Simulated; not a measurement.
The numbers below are computed, except where a source is named.
Correlation energies from several functionals, in hartree. Species: Mt4+ [Rn] 5f14 6d5; K4+ [Ne] 3s2 3p3; Lu+ [Xe] 4f14 6s2. Level of theory: non-relativistic Kohn-Sham, r2SCAN, spin-polarised, spherical densities, point nucleus; meta-GGA in the generalised Kohn-Sham scheme (a radial shooting solver on a logarithmic mesh with Libxc functionals). Every spin shell is full or empty, so the densities are truly spherical. Functionals are evaluated on that one density, not self-consistently.

functional     Mt4+       K4+      Lu+
PW92        -11.601   -1.2618  -7.1838
VWN5        -11.647   -1.2683  -7.2137
PZ          -11.612   -1.2548  -7.1880
Chachiyo    -11.485   -1.2371  -7.1023
PW91        -7.5052  -0.63879  -4.4804
AM05        -11.014   -1.1453  -6.7488
OP (B88)    -5.8278  -0.60566  -3.6780
TPSS        -7.0106  -0.58045  -4.1687
revTPSS     -7.0543  -0.59339  -4.2077

Cost: 3 timed runs behind this took 0.09 to 0.26 s of wall time each, on one thread (processor not recorded).
